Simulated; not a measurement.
Mulliken charges of C$_{2}$H$_{2}$BF, SMILES `FC1=CB1` from r2SCAN/def2-TZVPP (PBE0-D4/def2-TZVP geometry).

```csv
atom,x (Å),y (Å),z (Å),charge (e)
F1,-0.467,-1.910,0.598,-0.175
C2,-0.243,-0.671,0.232,0.324
C3,0.748,0.062,-0.278,-0.088
B4,-0.547,0.736,0.007,-0.206
H5,1.773,0.012,-0.617,0.117
H6,-1.222,1.706,0.012,0.028
```

Task: By hand: the dipole of these point charges (1 e Å = 4.8032 D).

Result: Σ q r = (0.223, 0.009, -0.078) e Å, of length 0.236 e Å = 1.13 D.

Task: How does the dipole of the full density compare? (Estimate.)

Result: Computed: (0.188, 0.078, -0.082) e Å, 1.05 D; the point charges give 1.08 times that, at 19° from its direction.

Point charges leave out the atoms' own dipoles, such as those of lone pairs, and Mulliken's split depends on the basis, so the two needn't agree.

Wall times of runs on this molecule (6 atoms): PBE0-D4/def2-TZVPP single point, 0.7 s; PBE0-D4/def2-TZVP vibrational analysis, 20 s. They ran on 2 threads of AMD EPYC 9R45. The hosts were shared, so the times are rough. The program was a development build.
